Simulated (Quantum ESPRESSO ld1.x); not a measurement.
Task: Md LXXXI, configuration [Ar] 3d3. Calculated with ld1.x of Quantum ESPRESSO 7.5: Dirac Kohn-Sham, relativistic LDA (MacDonald-Vosko exchange, VWN5 correlation), spin-unpolarised, spherical densities, point nucleus; open shells fill j = l - 1/2 first. Some entries of the table are withheld. Estimate them.

| orbital | occ. | eigenvalue (hartree) | <1/r> (bohr^-1) |
|---|---|---|---|
| 1s1/2 | 2 | -5585.6375 | 147.2 |
| 2s1/2 | 2 | -1283.1304 | (1) |
| 2p1/2 | 2 | (2) | 37.92 |
| 2p3/2 | 4 | (3) | 25.49 |
| 3s1/2 | 2 | -493.2819 | (4) |
| 3p1/2 | 2 | -480.6382 | 14.26 |
| 3p3/2 | 4 | -421.3088 | 10.87 |
| 3d3/2 | 3 | -405.4800 | 10.72 |
| 3d5/2 | 0 | -393.4998 | 10.11 |
| 4s1/2 | 0 | -255.1944 | 7.223 |
| 4p1/2 | 0 | -249.7267 | 7.140 |
| 4p3/2 | 0 | -226.9195 | 5.850 |

Result: 
(1) 2s1/2 <1/r> (bohr^-1): 38.23
(2) 2p1/2 eigenvalue (hartree): -1250.5133
(3) 2p3/2 eigenvalue (hartree): -1025.2217
(4) 3s1/2 <1/r> (bohr^-1): 14.42

The run behind this took 0.65 s of wall time on one thread of Intel Xeon at 2.6 GHz. The host was shared with other jobs.
